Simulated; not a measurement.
Problem. All-electron atom: Cn in [Hg] 5f14 6p5 6d10 7s2 6f1 (a chosen configuration; the ground configuration is not known). Calculated with a radial shooting solver on a logarithmic mesh with Libxc functionals: Dirac Kohn-Sham, PBE, spin-unpolarised, spherical densities, finite nucleus; open shells are shared between the two j in proportion to 2j + 1; Fermi nuclear charge, rms radius 6.07 fm (estimated from 0.836 A^(1/3) + 0.57 fm). Some entries of the table are withheld. Estimate them.

orbital      occ.  eigenvalue (eV)  r(max) (bohr)
1s1/2           2        -191348.4       0.005281
2s1/2           2        -38875.67        0.03464
2p1/2           2        -37915.39        0.02255
2p3/2           4        -27074.63        0.03458
3s1/2           2        -10414.42        0.09979
3p1/2           2        -9934.022        0.09065
3p3/2           4        -7314.738         0.1139
3d3/2           4              (1)        0.08610
3d5/2           6              (2)        0.09178
4s1/2           2        -2975.487         0.2211
4p1/2           2        -2738.435         0.2152
4p3/2           4        -1992.893         0.2578
4d3/2           4        -1621.648         0.2438
4d5/2           6        -1501.196         0.2547
4f5/2           6        -1014.004         0.2082
4f7/2           8        -978.5954         0.2128
5s1/2           2        -775.1605         0.4407
5p1/2           2        -668.9370         0.4444
5p3/2           4        -455.9551         0.5245
5d3/2           4        -300.5693         0.5421
5d5/2           6        -270.3935         0.5646
6s1/2           2        -146.2300         0.8738
6p1/2     1.66667              (3)         0.9166
5f5/2           6              (4)         0.6078
5f7/2           8              (5)         0.6202
6p3/2     3.33333              (6)          1.109
6d3/2           4         -19.8612          1.326
7s1/2           2         -17.0544          2.005
6d5/2           6         -16.3117          1.406
6f5/2    0.428571          -0.4344          16.63
6f7/2    0.571429          -0.4344          16.63

Solution. 
(1) 3d3/2 eigenvalue (eV): -6550.733
(2) 3d5/2 eigenvalue (eV): -6103.058
(3) 6p1/2 eigenvalue (eV): -107.9010
(4) 5f5/2 eigenvalue (eV): -87.4277
(5) 5f7/2 eigenvalue (eV): -81.0809
(6) 6p3/2 eigenvalue (eV): -63.3565

Cost: the run behind this needed 0.25 s of wall time on one thread (processor not recorded).
